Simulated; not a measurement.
Born–Oppenheimer molecular dynamics of CH₆BF₂N (11 atoms, charge 0, multiplicity 1). It starts from a rough guess of a transition structure, not a stationary point.

The calculation used an electronic-structure code, UKS B3LYP/6-31G.

* ensemble: NVE (velocity Verlet)
* time step: 0.5 fs
* steps asked: 150
* starting velocities drawn for: 600 K
* seed: 437859

Frames 5 fs apart, positions in Å, forces in eV/Å.

Velocities at 15.0 fs (Å/ps):

```
B -7.55 -6.08 -7.27
C 6.10 -4.93 -2.31
F 2.86 1.62 1.93
F -3.11 1.07 -0.99
H 136.92 13.03 60.87
N -17.86 8.30 0.07
H 10.41 -6.01 4.09
H 22.29 -22.91 7.26
H -2.98 7.89 23.12
H 50.90 -31.37 -1.23
H 43.53 -2.68 -7.19
```

```xyz
11
Properties=species:S:1:pos:R:3:forces:R:3 time_fs=15.0 energy_less_start_eV=-1.308 T=1717
B 0.496 -0.470 -0.298 4.92 -1.40 0.34
C -0.988 -0.435 -0.672 -2.58 0.67 0.08
F 1.692 -0.103 -1.143 -2.52 0.10 0.81
F 1.035 -1.657 0.432 -1.38 1.66 -0.40
H -0.459 1.264 1.251 1.84 -0.72 -1.34
N 0.570 0.948 0.995 -2.87 0.76 3.18
H -1.214 0.627 -0.969 -0.15 -0.78 -0.12
H -1.558 -0.585 0.295 0.40 0.12 -0.65
H -1.549 -1.125 -1.378 1.39 0.63 0.46
H 1.045 1.869 0.865 0.26 -1.11 -0.43
H 0.794 0.600 1.990 0.69 0.08 -1.92
11
Properties=species:S:1:pos:R:3:forces:R:3 time_fs=20.0 energy_less_start_eV=-1.301 T=1713
B 0.513 -0.514 -0.330 3.01 -0.67 -0.12
C -0.977 -0.450 -0.676 0.18 0.45 0.76
F 1.690 -0.094 -1.128 -2.05 0.11 0.82
F 1.012 -1.642 0.425 -0.76 1.00 -0.08
H -0.265 1.513 1.608 1.70 -1.32 -2.30
N 0.514 0.978 1.008 0.85 1.15 2.71
H -1.197 0.557 -0.964 -0.54 0.78 -0.23
H -1.424 -0.668 0.284 -0.58 0.25 0.59
H -1.474 -1.113 -1.322 -0.11 -1.17 -1.44
H 1.295 1.622 0.767 -1.13 0.53 -0.99
H 1.071 0.537 1.755 -0.57 -1.11 0.28
11
Properties=species:S:1:pos:R:3:forces:R:3 time_fs=25.0 energy_less_start_eV=-1.062 T=1508
B 0.590 -0.572 -0.366 -2.19 0.74 -0.92
C -0.972 -0.460 -0.673 0.18 -0.81 -1.04
F 1.664 -0.084 -1.104 -0.10 0.43 -0.11
F 0.979 -1.616 0.417 0.55 -0.88 0.99
H -0.146 1.654 1.662 2.08 -1.98 -1.60
N 0.506 1.009 1.052 3.28 -0.14 0.54
H -1.280 0.566 -0.993 0.15 -0.81 0.22
H -1.393 -0.694 0.331 -0.32 0.13 -0.79
H -1.344 -1.233 -1.454 0.44 1.13 1.21
H 1.284 1.463 0.486 -1.89 0.89 0.57
H 1.196 0.312 1.513 -2.19 1.31 0.94
11
Properties=species:S:1:pos:R:3:forces:R:3 time_fs=30.0 energy_less_start_eV=-0.916 T=1383
B 0.625 -0.616 -0.419 -4.42 0.62 -0.17
C -0.959 -0.482 -0.685 1.96 0.34 0.51
F 1.637 -0.068 -1.081 1.54 0.93 -1.28
F 0.953 -1.599 0.422 1.05 -1.71 1.37
H 0.089 1.765 1.717 0.93 -2.42 -1.38
N 0.563 1.018 1.081 -2.69 5.09 0.82
H -1.346 0.470 -0.998 0.16 0.63 -0.38
H -1.446 -0.702 0.259 -0.18 -0.40 0.11
H -1.158 -1.203 -1.424 -1.03 -1.30 -1.16
H 0.925 1.486 0.273 0.92 -0.15 0.06
H 0.949 0.253 1.508 1.76 -1.63 1.52
11
Properties=species:S:1:pos:R:3:forces:R:3 time_fs=35.0 energy_less_start_eV=-0.733 T=1223
B 0.574 -0.648 -0.475 -0.37 -0.20 1.27
C -0.919 -0.506 -0.699 -2.01 -0.97 -2.08
F 1.625 -0.041 -1.073 0.31 0.22 -0.89
F 0.939 -1.602 0.442 0.53 -0.72 0.14
H 0.219 1.752 1.793 0.49 -1.13 -1.32
N 0.622 1.055 1.107 -1.15 1.40 3.40
H -1.357 0.444 -1.068 0.62 -0.37 -0.01
H -1.531 -0.787 0.176 0.55 -0.02 -0.17
H -1.147 -1.309 -1.503 -0.11 0.99 0.83
H 0.691 1.456 0.166 0.90 -0.98 1.02
H 0.879 0.177 1.649 0.25 1.80 -2.19
11
Properties=species:S:1:pos:R:3:forces:R:3 time_fs=40.0 energy_less_start_eV=-0.734 T=1226
B 0.515 -0.684 -0.505 3.81 -0.58 1.52
C -0.912 -0.545 -0.749 -2.66 -0.24 -1.06
F 1.617 -0.012 -1.075 -1.31 -0.75 -0.07
F 0.931 -1.615 0.464 0.04 0.18 -0.77
H 0.281 1.806 1.922 1.11 -2.11 -2.88
N 0.669 1.108 1.157 -1.81 3.22 3.85
H -1.256 0.392 -1.154 -0.15 0.52 0.05
H -1.518 -0.876 0.092 0.08 0.45 0.45
H -1.187 -1.283 -1.484 -0.20 -0.63 -0.98
H 0.661 1.273 0.196 0.26 1.24 -0.92
H 0.954 0.238 1.485 0.82 -1.28 0.81
11
Properties=species:S:1:pos:R:3:forces:R:3 time_fs=45.0 energy_less_start_eV=-1.111 T=1541
B 0.527 -0.731 -0.504 1.49 0.15 0.22
C -0.954 -0.592 -0.823 -0.40 -0.51 -1.20
F 1.595 0.008 -1.079 -1.22 -1.06 0.27
F 0.925 -1.626 0.477 0.28 0.05 -0.52
H 0.351 1.812 1.867 -0.53 0.72 1.07
N 0.708 1.171 1.228 1.49 -3.32 -2.75
H -1.170 0.414 -1.218 -0.34 -0.33 0.35
H -1.487 -0.870 0.092 -0.30 0.45 -0.20
H -1.262 -1.331 -1.612 0.16 0.48 0.45
H 0.711 1.311 0.209 0.09 1.07 1.45
H 1.141 0.228 1.425 -0.73 2.30 0.87
11
Properties=species:S:1:pos:R:3:forces:R:3 time_fs=50.0 energy_less_start_eV=-1.130 T=1566
B 0.571 -0.774 -0.498 -1.95 1.04 -0.81
C -1.001 -0.645 -0.915 1.80 0.43 1.09
F 1.558 0.015 -1.080 -0.26 -0.77 0.26
F 0.923 -1.637 0.485 0.70 -0.41 0.12
H 0.306 1.954 2.007 1.79 -3.17 -2.33
N 0.758 1.202 1.270 -2.47 2.86 2.77
H -1.164 0.397 -1.225 -0.15 -0.20 -0.20
H -1.524 -0.778 0.057 -0.14 -0.23 -0.77
H -1.323 -1.332 -1.703 -0.14 -0.05 0.19
H 0.801 1.608 0.357 0.76 -0.17 -0.24
H 1.341 0.443 1.599 0.06 0.69 -0.08
11
Properties=species:S:1:pos:R:3:forces:R:3 time_fs=55.0 energy_less_start_eV=-1.327 T=1730
B 0.577 -0.797 -0.506 -2.95 0.57 -0.39
C -1.015 -0.689 -0.991 1.81 0.65 0.67
F 1.517 0.013 -1.078 0.41 -0.37 0.00
F 0.929 -1.653 0.493 0.53 -0.13 -0.20
H 0.418 1.801 2.007 -2.05 2.19 2.74
N 0.786 1.259 1.324 2.83 -2.09 -2.48
H -1.189 0.349 -1.281 0.21 0.15 -0.61
H -1.618 -0.738 -0.095 -0.31 -0.69 0.51
H -1.413 -1.353 -1.765 0.32 -0.11 0.12
H 1.038 1.848 0.499 0.19 -1.05 1.00
H 1.568 0.701 1.771 -0.98 0.87 -1.38
11
Properties=species:S:1:pos:R:3:forces:R:3 time_fs=60.0 energy_less_start_eV=-0.840 T=1319
B 0.522 -0.807 -0.523 -1.01 -0.10 0.62
C -0.997 -0.720 -1.048 -0.90 0.37 0.61
F 1.481 0.006 -1.075 0.10 -0.42 0.01
F 0.941 -1.669 0.497 -0.25 0.60 -1.11
H 0.282 1.815 2.260 1.72 -1.26 -3.28
N 0.829 1.303 1.362 1.01 1.46 3.13
H -1.172 0.310 -1.451 0.23 -0.61 0.22
H -1.736 -0.835 -0.194 0.96 0.14 -0.54
H -1.429 -1.413 -1.816 1.01 0.18 0.37
H 1.325 1.984 0.759 -1.66 0.84 -0.50
H 1.771 1.059 1.785 -1.22 -1.21 0.47
11
Properties=species:S:1:pos:R:3:forces:R:3 time_fs=65.0 energy_less_start_eV=-1.214 T=1636
B 0.447 -0.818 -0.526 2.01 0.17 1.05
C -0.987 -0.743 -1.093 0.54 -0.51 -0.26
F 1.445 -0.007 -1.073 -0.56 -0.75 0.14
F 0.950 -1.679 0.488 -0.98 0.85 -1.40
H 0.314 1.740 2.112 -1.78 0.68 2.00
N 0.893 1.366 1.426 4.84 0.88 -1.55
H -1.113 0.194 -1.603 -0.27 0.78 0.01
H -1.715 -0.918 -0.342 -0.90 0.27 1.05
H -1.244 -1.487 -1.835 0.38 -0.65 -0.50
H 1.277 2.229 0.905 -1.17 -1.41 0.12
H 1.834 1.101 1.907 -2.12 -0.32 -0.67
11
Properties=species:S:1:pos:R:3:forces:R:3 time_fs=70.0 energy_less_start_eV=-0.932 T=1397
B 0.412 -0.825 -0.508 2.51 0.69 0.63
C -0.975 -0.776 -1.141 -1.08 -1.07 -0.42
F 1.403 -0.029 -1.068 -0.28 -0.43 -0.01
F 0.947 -1.679 0.463 -1.01 0.39 -0.69
H 0.104 1.670 2.160 2.66 -1.30 -1.82
N 0.998 1.449 1.477 -4.85 -0.06 3.19
H -1.099 0.173 -1.718 -0.12 -0.68 0.55
H -1.788 -0.931 -0.368 0.59 0.14 -1.11
H -0.981 -1.642 -1.910 -0.39 1.13 1.07
H 1.031 2.328 1.000 1.72 0.23 -0.55
H 1.705 0.966 2.039 0.24 0.98 -0.85
```

Of the whole run (75 fs, mean temperature of the second half 1335 K): The conserved energy stayed within 1.8 meV per atom of its start (net change -1 meV per atom), so the integration is sound. The system heated up, since it started high on the potential surface and ran downhill. A run of 0.075 ps of so small a system gives no equilibrium averages. The orbitals stay closed-shell, which can raise the energy where a bond breaks towards radicals; this wasn't checked here. Limits of this set-up: no polarisation functions.

Time of the run: 12 min on 1 thread of Intel(R) Xeon(R) Platinum 8259CL CPU @ 2.50GHz (Skylake/Cascade Lake), on a shared host, peak memory 0.2 GiB.
